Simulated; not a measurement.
Consider the substitution at a C–Ge bond: `C[CH2][Ge][NH2]` + `CC(C)(C)N` → `CCNC(C)(C)C` + `[NH2][GeH]`.

Calculated with an electronic-structure code (gas phase, PBE0-D4/def2-TZVP geometries, no zero-point term in ΔE). CCSD(T)/CBS is the MP2 limit (def2-TZVPP, def2-QZVPP) plus CCSD(T) − MP2 in def2-TZVPP, frozen cores. Functionals use def2-TZVPP. HSE06 is defined as in plane-wave codes. For Ge outer-core shells are correlated without core-valence functions, which leaves a few kJ/mol of doubt a bond. Scalar relativity is left out up to krypton. Each species was taken in one conformer, which may not be the lowest.

```json
{"level": "LDA (SPW92)", "ΔE (kJ/mol)": "46.4", "difference from CCSD(T)/CBS": "-15.9"}
{"level": "ωB97X-V", "ΔE (kJ/mol)": "52.2", "difference from CCSD(T)/CBS": "-10.1"}
{"level": "HSE06", "ΔE (kJ/mol)": "60.0", "difference from CCSD(T)/CBS": "-2.3"}
{"level": "BHLYP", "ΔE (kJ/mol)": "57.1", "difference from CCSD(T)/CBS": "-5.2"}
{"level": "LC-ωPBE", "ΔE (kJ/mol)": "58.0", "difference from CCSD(T)/CBS": "-4.3"}
{"level": "MP2/def2-TZVPP", "ΔE (kJ/mol)": "64.2", "difference from CCSD(T)/CBS": "1.9"}
{"level": "SCS-MP2/def2-TZVPP", "ΔE (kJ/mol)": "61.1", "difference from CCSD(T)/CBS": "-1.2"}
{"level": "CCSD(T)/def2-TZVPP", "ΔE (kJ/mol)": "58.4", "difference from CCSD(T)/CBS": "-3.9"}
{"level": "MP2/def2-QZVPP", "ΔE (kJ/mol)": "66.3", "difference from CCSD(T)/CBS": "4.0"}
{"level": "HF/CBS(def2)", "ΔE (kJ/mol)": "55.9", "difference from CCSD(T)/CBS": "-6.4"}
{"level": "CCSD(T)/CBS", "ΔE (kJ/mol)": "62.3", "difference from CCSD(T)/CBS": "0"}
```

Largest T1 diagnostic among the species: 0.015.

At CCSD(T), def2-SVP lies −23.6 kJ/mol from the extrapolated value and def2-TZVPP −3.9 kJ/mol. Leaving LDA and LC-ωPBE aside and taking each functional with its dispersion term where it has one, the values, not all of them listed here, spread over 11.0 kJ/mol, from B97M-V to B2PLYP. LDA lies −14.5 kJ/mol from PBE without D4.

CCSD(T)/CBS has its own doubt, a few kJ/mol and more with outer-core shells, so smaller differences from it don't rank the levels.

Wall times of runs on species here (5 to 22 atoms): PBE0-D4/def2-TZVPP single point (4 runs), 1.1 to 6.5 s each on 2 to 4 threads, plus one NVIDIA H100 GPU for one of the runs; CCSD(T)/def2-SVP single point (4 runs), 1 to 10 s each on 2 to 4 threads, plus one NVIDIA H100 GPU for one of the runs; PBE0-D4/def2-TZVP relaxation (4 runs), 7 to 39 s each on 2 to 4 threads, plus one NVIDIA H100 GPU for one of the runs; PBE0-D4/def2-TZVP vibrational analysis (3 runs), 20 s to 5.1 min each on 2 to 4 threads. The processor was Intel Xeon 6975P-C (where recorded). Some hosts and some GPUs were shared, and the program was a development build.
